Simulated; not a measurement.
Reactions of C$_{2}$F$_{2}$, SMILES `FC#CF`.

Calculated with an electronic-structure code (gas phase, PBE0-D4/def2-TZVP geometries, no zero-point term in ΔE). CCSD(T)/CBS is the MP2 limit (def2-TZVPP, def2-QZVPP) plus CCSD(T) − MP2 in def2-TZVPP, frozen cores. Small cases extrapolate CCSD(T) itself. Functionals use def2-TZVPP. Open shells (•) are unrestricted, without spin–orbit coupling. Spin–orbit coupling would lower the free atoms: a little for C, F. Elements past krypton have def2 core potentials. For Se, Te outer-core shells are correlated without core-valence functions, so the limit isn't a true one: a few kJ/mol of doubt a bond, and 10 to 20 or more in all where bonds break to atoms. Scalar relativity is left out up to krypton. One conformer a species, not always the lowest.

```json
{"reaction": "`FC#CF` + NH₃ → `NC#CF` + H–F", "CCSD(T)/CBS(def2) (kJ/mol)": "-91"}
{"reaction": "`FC#CF` → 2 C• + 2 F•", "CCSD(T)/CBS(def2) (kJ/mol)": "1604"}
{"reaction": "`FC#CF` + H₂Te → `FC#C[TeH]` + H–F", "CCSD(T)/CBS(def2) (kJ/mol)": "-146"}
{"reaction": "`FC#CF` + H₂Se → `FC#C[SeH]` + H–F", "CCSD(T)/CBS(def2) (kJ/mol)": "-122"}
{"reaction": "`FC#CF` + H₂S → `FC#CS` + H–F", "CCSD(T)/CBS(def2) (kJ/mol)": "?"}
```

(1) Fill in the missing values. (An estimate is asked.)

Largest T1 diagnostic: 0.013, for `FC#CS`.

Extrapolated directly: `FC#CF` → 2 C• + 2 F•.

Results:

(1) The program gave: `FC#CF` + H₂S → `FC#CS` + H–F: -118.7 kJ/mol.

Wall times of runs on species here (2 to 6 atoms): PBE0-D4/def2-TZVPP single point (10 runs), 0.15 to 2.2 s each; PBE0-D4/def2-TZVP vibrational analysis (10 runs), 1.2 to 65 s each. They ran on 2 threads of various AMD EPYC, Arm Neoverse and Intel Xeon processors (where recorded). Some hosts were shared, so the times are rough. The program was a development build.
